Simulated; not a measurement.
Results of a calculation; reference values are marked as such.
Q: Mean orbital radii <r> (bohr) of neutral lawrencium, [Rn] 5f14 7s2 7p1, of relativity; Dirac values are averaged over j with weights 2j + 1. Spin-unpolarised spherical Kohn-Sham, BLYP, point nucleus unless stated (finite: rms radius 5.9465 fm), a radial shooting solver on a logarithmic mesh with Libxc functionals. A level marked "c x" has the speed of light scaled by that factor and shares open shells by 2j + 1; other Dirac levels either fill j = l - 1/2 first or share by 2j + 1.

| shell | non-rel. |
|---|---|
| 4s | 0.3156 |
| 4p | 0.3132 |
| 4d | 0.3057 |
| 4f | 0.2859 |
| 5s | 0.6327 |
| 5p | 0.6532 |
| 5d | 0.7070 |
| 6s | 1.438 |
| 6p | 1.616 |
| 5f | 0.9217 |
| 7s | 3.974 |
| 7p | 5.161 |

Give the values at the level "Dirac, c x 5".

A: 
shell  Dirac, c x 5  change of magnitude (%)
4s           0.3139                    -0.55
4p           0.3123                    -0.29
4d           0.3055                    -0.07
4f           0.2860                    +0.04
5s           0.6293                    -0.54
5p           0.6514                    -0.27
5d           0.7068                    -0.04
6s            1.429                    -0.63
6p            1.611                    -0.27
5f           0.9239                    +0.24
7s            3.954                    -0.50
7p            5.162                    +0.01

Run times: of two timed runs behind this, the shorter took 0.19 s of wall time and the longer 0.29 s, on one thread of Arm Neoverse N1. The hosts were shared, so the times are rough.
